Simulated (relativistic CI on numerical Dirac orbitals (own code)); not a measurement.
**No XXXV: sensitivity of the levels to the model**

Base calculation: Dirac-Coulomb-Breit CI, orbitals from a KLI potential per configuration, model QED, unscaled Slater integrals.

Configuration list (outside the closed core [Kr] 4d10): 4f¹⁴5s²5p⁶, 4f¹⁴5s²5p⁵5d, 4f¹⁴5s²5p⁵5f, 4f¹⁴5s5p⁶5d, 4f¹⁴5s²5p⁵5g, 4f¹⁴5s5p⁶5f, 4f¹⁴5s²5p⁵6s, 4f¹⁴5s5p⁶5g, 4f¹⁴5s²5p⁵6p, 4f¹³5s²5p⁶5d, 4f¹⁴5s²5p⁵6d, 4f¹⁴5s5p⁶6s, 4f¹⁴5s5p⁶6p, 4f¹⁴5s²5p⁵6f, 4f¹⁴5p⁶5d5f, 4f¹⁴5s²5p⁵7s, 4f¹⁴5p⁶5d², 4f¹⁴5p⁵5d³, 4f¹⁴5p⁵5d²5f, 4f¹⁴5p⁵5d²5g, 4f¹⁴5p⁵5d²6s, 4f¹⁴5p⁶5f², 4f¹⁴5p⁵5d5f², 4f¹⁴5p⁵5f³, 4f¹⁴5p⁵5f²5g, 4f¹⁴5p⁵5f²6s, 4f¹⁴5p⁶5g², 4f¹⁴5p⁵5d5g², 4f¹⁴5p⁵5f5g², 4f¹⁴5p⁵5g³, 4f¹⁴5p⁵5g²6s. Double excitations out of closed p, d and f shells are left out; levels of such configurations are missing from the list, as are those of other unlisted configurations, and high levels can miss mixing partners. These lack a partner that the ground configuration has and come out too high: 4f¹⁴5s²5p⁵6p, 4f¹³5s²5p⁶5d, 4f¹⁴5s²5p⁵6d, 4f¹⁴5s²5p⁵6f, 4f¹⁴5s²5p⁵7s.

Variants: (1) one mean potential for all configurations; (2) only the first 3 configurations. Shifts of the energy above 4f¹⁴5s²5p⁶ ¹S0, in eV, for the lowest level and the first level of each name with at least 55 % of one term (blank where a level changes its place among those of its configuration and J or its character, or is not in the variant):

```csv
Level,Base,Δ(1),Δ(2)
4f¹⁴5s²5p⁶ ¹S0,0.000,0.000,0.000
4f¹⁴5s²5p⁵5d ³P°0,128.364,-0.100,-0.133
4f¹⁴5s²5p⁵5d ³P°1,132.350,-0.101,-0.131
4f¹⁴5s²5p⁵5d ³F°3,134.176,-0.101,+0.056
4f¹⁴5s²5p⁵5d ³F°4,154.613,-0.099,+0.168
4f¹⁴5s²5p⁵5d ³D°3,160.605,-0.100,-0.109
4f¹⁴5s²5p⁵5d ³F°2,267.715,-0.094,+0.239
4f¹⁴5s²5p⁵5f ³D1,322.905,-0.228,+2.951
4f¹⁴5s²5p⁵5f ³D2,327.206,-0.230,+1.901
4f¹⁴5s²5p⁵5f ³G4,329.618,-0.235,+0.029
4f¹⁴5s²5p⁵5f ³F3,331.487,-0.234,+0.151
4f¹⁴5s²5p⁵5f ³G5,333.492,-0.233,+0.070
4f¹⁴5s²5p⁵5f ³F4,338.547,-0.233,-0.073
4f¹⁴5s²5p⁵5f ¹D2,341.376,-0.231,+0.327
4f¹⁴5s5p⁶5d ³D1,369.532,-0.162,
4f¹⁴5s5p⁶5d ³D2,370.717,-0.161,
4f¹⁴5s²5p⁵6s ³P°2,376.489,-0.326,
4f¹⁴5s²5p⁵6s ¹P°1,378.252,-0.319,
4f¹⁴5s5p⁶5d ³D3,390.187,-0.147,
4f¹⁴5s5p⁶5d ¹D2,395.638,-0.148,
4f¹⁴5s²5p⁵5f ³G3,464.638,-0.214,+0.090
4f¹⁴5s²5p⁵6p ¹P1,478.952,-0.300,
```

At this charge energies of transitions that change n are usually good to better than 1 %, and those within a shell (Δn = 0) to a few per cent.

Ionisation energy from the two ground configurations alone: base 1218 eV. The NIST ASD value (theoretical) is 1220 eV.

LS names give the leading component of a level, which can be under half, so a name can repeat, a term be missing and a line seem to break the LS rules.

Timing: 3 timed runs behind this needed 0.38 to 5.2 s of wall time each, on one thread of AMD EPYC 7R43 (Zen 3) or Intel Xeon 6975P-C (Granite Rapids). The hosts were shared with other jobs.
